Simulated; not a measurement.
## A relaxation, step by step

CH9BN2, singlet, PBE0-D4/def2-TZVP. Settings:

```yaml
hamiltonian: {xc: pbe0, dispersion: d4}
relax: {f_tol: 0.005, max_steps: 200}
```

Start, a step off a saddle point along its unstable mode:

```tsv
atom	x (Å)	y (Å)	z (Å)
B1	-0.6163	-0.7497	0.5417
N2	0.6697	-1.6007	0.3835
H3	-1.4350	-0.8901	-0.3420
H4	-1.0751	-0.7271	1.6631
H5	0.9408	-0.0429	0.2088
N6	0.2045	0.6532	0.2710
C7	-0.1039	1.4525	-0.9161
H8	0.7205	-2.2179	-0.4104
H9	1.0079	-2.0775	1.2034
H10	0.2572	1.2481	1.0934
H11	-1.1023	1.8986	-0.8513
H12	-0.0936	0.8007	-1.7876
H13	0.6256	2.2528	-1.0576
```

```json
{"step": "1", "energy less the last (meV)": "559.5", "largest force component (eV/Å)": "2.047"}
{"step": "2", "energy less the last (meV)": "341.1", "largest force component (eV/Å)": "0.984"}
{"step": "3", "energy less the last (meV)": "188.7", "largest force component (eV/Å)": "0.769"}
{"step": "4", "energy less the last (meV)": "144.3", "largest force component (eV/Å)": "0.504"}
{"step": "5", "energy less the last (meV)": "93.0", "largest force component (eV/Å)": "0.686"}
{"step": "6", "energy less the last (meV)": "79.0", "largest force component (eV/Å)": "0.161"}
{"step": "7", "energy less the last (meV)": "77.0", "largest force component (eV/Å)": "0.077"}
{"step": "8", "energy less the last (meV)": "75.7", "largest force component (eV/Å)": "0.046"}
{"step": "9", "energy less the last (meV)": "75.3", "largest force component (eV/Å)": "0.014"}
{"step": "10", "energy less the last (meV)": "74.4", "largest force component (eV/Å)": "0.064"}
{"step": "11 (rejected trial)", "energy less the last (meV)": "79.3", "largest force component (eV/Å)": "0.449"}
{"step": "12 (rejected trial)", "energy less the last (meV)": "98.6", "largest force component (eV/Å)": "0.539"}
{"step": "13", "energy less the last (meV)": "71.8", "largest force component (eV/Å)": "0.052"}
{"step": "14", "energy less the last (meV)": "65.6", "largest force component (eV/Å)": "0.114"}
{"step": "15", "energy less the last (meV)": "60.8", "largest force component (eV/Å)": "0.328"}
{"step": "16", "energy less the last (meV)": "45.1", "largest force component (eV/Å)": "0.246"}
{"step": "17", "energy less the last (meV)": "33.0", "largest force component (eV/Å)": "0.535"}
{"step": "18", "energy less the last (meV)": "18.4", "largest force component (eV/Å)": "0.537"}
{"step": "19", "energy less the last (meV)": "13.1", "largest force component (eV/Å)": "0.214"}
{"step": "20 (rejected trial)", "energy less the last (meV)": "23.4", "largest force component (eV/Å)": "0.379"}
{"step": "21", "energy less the last (meV)": "1.7", "largest force component (eV/Å)": "0.052"}
{"step": "22", "energy less the last (meV)": "0.3", "largest force component (eV/Å)": "0.067"}
{"step": "23", "energy less the last (meV)": "0.0", "largest force component (eV/Å)": "0.013"}
{"step": "24", "energy less the last (meV)": "0.0", "largest force component (eV/Å)": "0.006"}
{"step": "25", "energy less the last (meV)": "0.0", "largest force component (eV/Å)": "0.002"}
```

Step 23, positions (Å) and forces (eV/Å):

```csv
atom,x,y,z,Fx,Fy,Fz
B1,-0.471,-0.713,0.717,-0.011,-0.013,0.007
N2,0.448,-1.647,0.000,0.002,-0.002,-0.011
H3,-1.607,-0.655,0.276,0.000,0.002,-0.001
H4,-0.432,-0.788,1.934,0.001,0.002,0.002
H5,1.070,0.831,0.771,0.003,0.003,0.002
N6,0.111,0.828,0.436,-0.001,0.006,-0.011
C7,0.078,1.220,-0.976,0.004,0.004,0.004
H8,0.051,-2.173,-0.761,0.001,0.003,0.002
H9,0.978,-2.277,0.580,0.004,-0.003,0.005
H10,-0.414,1.483,1.008,0.002,-0.001,0.002
H11,-0.960,1.234,-1.306,-0.004,-0.003,0.000
H12,0.616,0.457,-1.539,-0.001,-0.001,0.001
H13,0.533,2.198,-1.141,0.003,0.001,-0.002
```

Last step (25):

```json
{"atom": "B1", "x (Å)": "-0.4718", "y (Å)": "-0.7144", "z (Å)": "0.7173"}
{"atom": "N2", "x (Å)": "0.4490", "y (Å)": "-1.6471", "z (Å)": "0.0006"}
{"atom": "H3", "x (Å)": "-1.6071", "y (Å)": "-0.6547", "z (Å)": "0.2751"}
{"atom": "H4", "x (Å)": "-0.4334", "y (Å)": "-0.7878", "z (Å)": "1.9344"}
{"atom": "H5", "x (Å)": "1.0703", "y (Å)": "0.8312", "z (Å)": "0.7706"}
{"atom": "N6", "x (Å)": "0.1109", "y (Å)": "0.8282", "z (Å)": "0.4359"}
{"atom": "C7", "x (Å)": "0.0778", "y (Å)": "1.2206", "z (Å)": "-0.9764"}
{"atom": "H8", "x (Å)": "0.0518", "y (Å)": "-2.1731", "z (Å)": "-0.7611"}
{"atom": "H9", "x (Å)": "0.9782", "y (Å)": "-2.2774", "z (Å)": "0.5814"}
{"atom": "H10", "x (Å)": "-0.4130", "y (Å)": "1.4834", "z (Å)": "1.0080"}
{"atom": "H11", "x (Å)": "-0.9608", "y (Å)": "1.2357", "z (Å)": "-1.3049"}
{"atom": "H12", "x (Å)": "0.6137", "y (Å)": "0.4570", "z (Å)": "-1.5388"}
{"atom": "H13", "x (Å)": "0.5344", "y (Å)": "2.1983", "z (Å)": "-1.1421"}
```

The run took about 54 s on 4 CPU threads of an Arm Neoverse V1 (shared host).
